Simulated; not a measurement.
Reactions of `BC=C[Se][SiH3]`.

Calculated with an electronic-structure code (gas phase, PBE0-D4/def2-TZVP geometries, no zero-point term in ΔE). CCSD(T)/CBS adds triple-zeta CCSD(T) − MP2 to the extrapolated MP2 energy (def2 sets, frozen cores). This one scheme is used for every species, atoms too. Double bonds are as drawn, so ΔE can hold a change between cis and trans. Functionals use def2-TZVPP. Open shells (•) are unrestricted, without spin–orbit coupling. Spin–orbit coupling would lower the free atoms: a little for B, C, Si; clearly for Se. Bonds to Ge, Se are less sure, by a few kJ/mol each and by 10 to 20 or more in all where they break to atoms, as the def2 sets lack core-valence functions. Scalar relativity is left out up to krypton. One conformer a species, not always the lowest.

```
                                                             reaction  CCSD/CBS(def2) (eV)  B2PLYP (eV)  PBE0-D4 (eV)  PBE-D4 (eV)  CCSD(T)/CBS(def2) (eV)
                    `B/C=C/[Se][SiH3]` + CH₄ → `C[Se][SiH3]` + `BC=C`                 0.25         0.33          0.37         0.44                    0.29
`B/C=C/[Se][SiH3]` + `C[CH2][GeH3]` → `[SiH3][Se][GeH3]` + `B/C=C/CC`                -0.93        -0.87         -0.91        -0.80                   -0.89
  `B/C=C/[Se][SiH3]` + `FCC[SiH3]` → `[SiH3]C[Se][SiH3]` + `B/C=C/CF`                 0.03         0.10          0.08         0.13                    0.05
           `B/C=C/[Se][SiH3]` + `C[SeH]` → `C[Se][Se][SiH3]` + `BC=C`                -0.50        -0.43         -0.44        -0.40                   -0.48
                               `B/C=C/[Se][SiH3]` → `CC1[Se]B1[SiH3]`                -0.40        -0.33         -0.52        -0.51                   -0.44
                     `B/C=C/[Se][SiH3]` + H₂ → `BC=C` + `[SiH3][SeH]`                -0.56        -0.49         -0.41        -0.28                   -0.47
                    `B/C=C/[Se][SiH3]` → B• + 2 C• + 7 H• + Se• + Si•                43.03        43.31         43.89        44.43                   43.67
    `B/C=C/[Se][SiH3]` + `NC[SiH3]` → `NC[Se][SiH3]` + `B/C=C/[SiH3]`                -0.03         0.03          0.04         0.09                   -0.02
                             `B/C=C/[Se][SiH3]` → `C=C([SeH])B[SiH3]`                 0.90         0.95          0.88         0.85                    0.88
          `B/C=C/[Se][SiH3]` + `[AlH3]` → `[AlH2][Se][SiH3]` + `BC=C`                -1.75        -1.64         -1.64        -1.52                   -1.71
```

Largest T1 diagnostic: 0.015, for `CC1[Se]B1[SiH3]`.

Wall times of runs on species here (2 to 14 atoms): PBE-D4/def2-TZVPP single point (21 runs), 0.1 to 5.5 s each; PBE0-D4/def2-TZVPP single point (21 runs), 0.05 to 7 s each; PBE0-D4/def2-TZVP relaxation (21 runs), 0.15 s to 4.3 min each; CCSD(T)/def2-TZVPP single point (21 runs), 0.1 s to 9.1 min each; PBE0-D4/def2-TZVP vibrational analysis (16 runs), 0.15 s to 4.6 min each. They ran on 2 to 4 threads of various AMD EPYC, Arm Neoverse and Intel Xeon processors (where recorded). Some hosts were shared, and the program was a development build.
